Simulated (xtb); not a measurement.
xtb input (GFN2-xTB):

```bash
xtb mol.xyz --gfn 2 --ohess tight --chrg -1 --uhf 1
```
mol.xyz:
```
4

Si    -0.15829567    -0.13753723     0.00304047
O     -1.25883176    -1.07692026    -0.11581738
Cl    -0.19207820     1.72522406    -0.68400265
Cl     1.61693108    -0.45874941     0.85744389
```

Output:

```
           -------------------------------------------------
          |                Calculation Setup                |
           -------------------------------------------------

           -------------------------------------------------
          |                 G F N 2 - x T B                 |
           -------------------------------------------------

        Reference                      10.1021/acs.jctc.8b01176
      * Hamiltonian:
        H0-scaling (s, p, d)           1.850000    2.230000    2.230000
        zeta-weighting                 0.500000
      * Dispersion:
        s8                             2.700000
        a1                             0.520000
        a2                             5.000000
        s9                             5.000000
      * Repulsion:
        kExp                           1.500000    1.000000
        rExp                           1.000000
      * Coulomb:
        alpha                          2.000000
        third order                    shell-resolved
        anisotropic                    true
        a3                             3.000000
        a5                             4.000000
        cn-shift                       1.200000
        cn-exp                         4.000000
        max-rad                        5.000000

          ...................................................
          :                      SETUP                      :
          :.................................................:
          :  # basis functions                  34          :
          :  # atomic orbitals                  31          :
          :  # shells                           11          :
          :  # electrons                        25          :
          :  max. iterations                   250          :
          :  Hamiltonian                  GFN2-xTB          :
          :  restarted?                      false          :
          :  GBSA solvation                  false          :
          :  PC potential                    false          :
          :  electronic temp.          300.0000000     K    :
          :  accuracy                    1.0000000          :
          :  -> integral cutoff          0.2500000E+02      :
          :  -> integral neglect         0.1000000E-07      :
          :  -> SCF convergence          0.1000000E-05 Eh   :
          :  -> wf. convergence          0.1000000E-03 e    :
          :  Broyden damping             0.4000000          :
          :  net charge                         -1          :
          :  unpaired electrons                  1          :
          ...................................................

 iter      E             dE          RMSdq      gap      omega  full diag
   1    -15.2169101 -0.152169E+02  0.880E+00    0.27       0.0  T
   2    -15.2283007 -0.113906E-01  0.583E+00    0.33       1.0  T
   3    -15.2255742  0.272653E-02  0.181E+00    0.39       1.0  T
   4    -15.2298117 -0.423749E-02  0.739E-01    0.43       1.0  T
   5    -15.2300102 -0.198523E-03  0.301E-01    0.41       1.0  T
   6    -15.2301805 -0.170299E-03  0.113E-01    0.41       1.0  T
[...]
   full:       -0.132      -0.291      -0.245       1.022
molecular quadrupole (traceless):
                xx          xy          yy          xz          yz          zz
 q only:       -1.823       4.625       2.186       2.111       5.497      -0.363
  q+dip:       -2.662       4.649       2.568       2.647       6.561       0.093
   full:       -1.892       4.628       3.259       3.716       5.142      -1.367

           -------------------------------------------------
          |                Geometry Summary                 |
           -------------------------------------------------

      molecular mass/u    :      114.9907788
   center of mass at/Å    :        0.2175562       0.0468678      -0.1848601
  moments of inertia/u·Å² :        0.1084137E+03   0.2038528E+03   0.2977937E+03
rotational constants/cm⁻¹ :        0.1554935E+00   0.8269514E-01   0.5660843E-01

 * 1 selected distances

     #   Z          #   Z                                           value/Å
     1  14 Si       2   8 O                                       1.5266638 (max)

 * 1 distinct bonds (by element types)

   Z      Z             #   av. dist./Å        max./Å        min./Å
   8 O   14 Si          1     1.5266638     1.5266638     1.5266638

           -------------------------------------------------
          |               Frequency Printout                |
           -------------------------------------------------
 projected vibrational frequencies (cm⁻¹)
eigval :       -0.00    -0.00    -0.00     0.00     0.00     0.00
eigval :      124.38   203.67   257.27   328.34   340.76  1278.97
 reduced masses (amu)
   1: 26.49   2: 32.24   3: 33.45   4: 31.57   5: 30.65   6: 28.36   7: 33.24   8: 24.08
   9: 25.73  10: 28.98  11: 29.78  12: 20.41
 IR intensities (km·mol⁻¹)
   1:  4.15   2:  7.41   3:  3.24   4:  3.28   5:  3.10   6:  5.31   7:  0.20   8:  8.21
   9: 17.92  10:229.82  11: 62.12  12:241.37
 Raman intensities (Ä⁴*amu⁻¹)
   1:  0.00   2:  0.00   3:  0.00   4:  0.00   5:  0.00   6:  0.00   7:  0.00   8:  0.00
   9:  0.00  10:  0.00  11:  0.00  12:  0.00
 output can be read by thermo (or use thermo option).
 writing <g98.out> molden fake output.
 recommended (thermochemical) frequency scaling factor: 1.0
           -------------------------------------------------
          |             Thermodynamic Functions             |
           -------------------------------------------------

cs  symmetry found (for desy threshold:  0.10E+00) used in thermo

          ...................................................
          :                      SETUP                      :
          :.................................................:
          :  # frequencies                           6      :
Note: The following floating-point exceptions are signalling: IEEE_UNDERFLOW_FLAG IEEE_DENORMAL
normal termination of xtb
          :  # imaginary freq.                       0      :
          :  linear?                             false      :
          :  only rotor calc.                    false      :
          :  symmetry                               cs      :
          :  rotational number                       1      :
          :  scaling factor                  1.0000000      :
          :  rotor cutoff                   50.0000000 cm⁻¹ :
          :  imag. cutoff                  -20.0000000 cm⁻¹ :
          :.................................................:

    mode    ω/cm⁻¹     T·S(HO)/kcal·mol⁻¹    T·S(FR)/kcal·mol⁻¹   T·S(vib)
   ------------------------------------------------------------------------
       1    124.38    -0.90373 ( 97.46%)    -0.78638 (  2.54%)    -0.90075
       2    203.67    -0.62602 ( 99.64%)    -0.64037 (  0.36%)    -0.62607
       3    257.27    -0.50095 ( 99.86%)    -0.57117 (  0.14%)    -0.50105
   ------------------------------------------------------------------------

   temp. (K)  partition function   enthalpy   heat capacity  entropy
                                   cal/mol     cal/K/mol   cal/K/mol   J/K/mol
 298.15  VIB   7.78                 1562.582      8.857      9.309
         ROT  0.196E+06              888.752      2.981     27.197
         INT  0.152E+07             2451.334     11.838     36.506
         TR   0.119E+28             1481.254      4.968     40.116
         TOT                        3932.5882    16.8061    76.6221   320.5869

       T/K    H(0)-H(T)+PV         H(T)/Eh          T*S/Eh         G(T)/Eh
   ------------------------------------------------------------------------
    298.15    0.626698E-02    0.120385E-01    0.364056E-01   -0.243672E-01
   ------------------------------------------------------------------------

         :::::::::::::::::::::::::::::::::::::::::::::::::::::
         ::                  THERMODYNAMIC                  ::
         :::::::::::::::::::::::::::::::::::::::::::::::::::::
         :: total free energy         -15.241690377961 Eh   ::
         ::.................................................::
         :: total energy              -15.217323223846 Eh   ::
         :: zero point energy           0.005771499154 Eh   ::
         :: G(RRHO) w/o ZPVE           -0.030138653269 Eh   ::
         :: G(RRHO) contrib.           -0.024367154115 Eh   ::
         :::::::::::::::::::::::::::::::::::::::::::::::::::::

optimized geometry written to: xtbopt.xyz

           -------------------------------------------------
          | TOTAL ENERGY              -15.217323223846 Eh   |
          | TOTAL ENTHALPY            -15.205284746508 Eh   |
          | TOTAL FREE ENERGY         -15.241690377961 Eh   |
          | GRADIENT NORM               0.000129738326 Eh/α |
          | HOMO-LUMO GAP               4.077889649906 eV   |
           -------------------------------------------------

------------------------------------------------------------------------
------------------------------------------------------------------------
 total:
 SCF:
 ANC optimizer:
 analytical hessian:
```
